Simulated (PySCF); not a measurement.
Geometry:
```json
{"atom": "Se1", "x (Å)": "2.710", "y (Å)": "0.881", "z (Å)": "0.934"}
{"atom": "Si2", "x (Å)": "1.651", "y (Å)": "-0.113", "z (Å)": "-0.842"}
{"atom": "C3", "x (Å)": "-0.198", "y (Å)": "-0.292", "z (Å)": "-0.537"}
{"atom": "C4", "x (Å)": "-0.936", "y (Å)": "1.034", "z (Å)": "-0.301"}
{"atom": "C5", "x (Å)": "-2.244", "y (Å)": "0.589", "z (Å)": "0.346"}
{"atom": "C6", "x (Å)": "-1.800", "y (Å)": "-0.493", "z (Å)": "1.332"}
{"atom": "C7", "x (Å)": "-0.573", "y (Å)": "-1.171", "z (Å)": "0.682"}
{"atom": "H8", "x (Å)": "2.583", "y (Å)": "-0.314", "z (Å)": "1.783"}
{"atom": "H9", "x (Å)": "2.280", "y (Å)": "-1.442", "z (Å)": "-1.112"}
{"atom": "H10", "x (Å)": "1.922", "y (Å)": "0.809", "z (Å)": "-1.986"}
{"atom": "H11", "x (Å)": "-0.610", "y (Å)": "-0.757", "z (Å)": "-1.452"}
{"atom": "H12", "x (Å)": "-1.073", "y (Å)": "1.618", "z (Å)": "-1.224"}
{"atom": "H13", "x (Å)": "-0.366", "y (Å)": "1.664", "z (Å)": "0.405"}
{"atom": "H14", "x (Å)": "-2.795", "y (Å)": "1.411", "z (Å)": "0.827"}
{"atom": "H15", "x (Å)": "-2.906", "y (Å)": "0.158", "z (Å)": "-0.424"}
{"atom": "H16", "x (Å)": "-2.602", "y (Å)": "-1.208", "z (Å)": "1.569"}
{"atom": "H17", "x (Å)": "-1.505", "y (Å)": "-0.023", "z (Å)": "2.284"}
{"atom": "H18", "x (Å)": "0.251", "y (Å)": "-1.235", "z (Å)": "1.411"}
{"atom": "H19", "x (Å)": "-0.784", "y (Å)": "-2.204", "z (Å)": "0.366"}
```

Geometry: PBE0-D3(BJ)/def2-SVP; GIAO shifts from PySCF, gas phase, non-relativistic, averaged over equivalent atoms.

At PBE0/pcSseg-1 (210 basis functions, 69 s wall time on 1 thread of an Arm Neoverse V1, shared host):
```json
{"atoms": "Se1", "δ (ppm)": "-509.9"}
{"atoms": "Si2", "δ (ppm)": "-21.6"}
{"atoms": "C5/C6", "δ (ppm)": "30.0"}
{"atoms": "C4/C7", "δ (ppm)": "28.9"}
{"atoms": "C3", "δ (ppm)": "25.6"}
{"atoms": "H9/H10", "δ (ppm)": "4.85"}
{"atoms": "H14/H17", "δ (ppm)": "1.57"}
{"atoms": "H12/H19", "δ (ppm)": "1.55"}
{"atoms": "H15/H16", "δ (ppm)": "1.52"}
{"atoms": "H13/H18", "δ (ppm)": "1.37"}
{"atoms": "H11", "δ (ppm)": "0.99"}
{"atoms": "H8", "δ (ppm)": "0.21"}
```

Referencing at the same level of theory: $^{77}$Se (1769.71 ppm) vs Me2Se; $^{29}$Si (351.99 ppm), $^{13}$C (184.41 ppm), $^{1}$H (31.27 ppm) against TMS.

Question: What do these become at wB97X-D/pcSseg-1?

Answer: 
| atoms | δ at wB97X-D/pcSseg-1 | change |
| --- | --- | --- |
| Se1 | -506.5 | +3.4 |
| Si2 | -21.5 | +0.1 |
| C5/C6 | 29.6 | -0.4 |
| C4/C7 | 28.6 | -0.3 |
| C3 | 24.6 | -1.0 |
| H9/H10 | 4.76 | -0.09 |
| H14/H17 | 1.54 | -0.03 |
| H12/H19 | 1.52 | -0.03 |
| H15/H16 | 1.49 | -0.03 |
| H13/H18 | 1.34 | -0.03 |
| H11 | 0.89 | -0.10 |
| H8 | 0.12 | -0.09 |

References, each an isolated molecule treated in the same way: $^{77}$Se (σ = 1763.06 ppm) against Me2Se; $^{29}$Si (σ = 352.93 ppm), $^{13}$C (σ = 184.54 ppm), $^{1}$H (σ = 31.38 ppm) against TMS.

The largest change is at Se1 (selenium bonded to Si, H). Cost: 210 basis functions, 73 s wall time on 1 thread of an Arm Neoverse V1, shared host. The order of the carbon signals is the same at both levels.

Relativistic effects, spin–orbit coupling among them, are left out; they matter for Se and for the light atoms bonded to it.
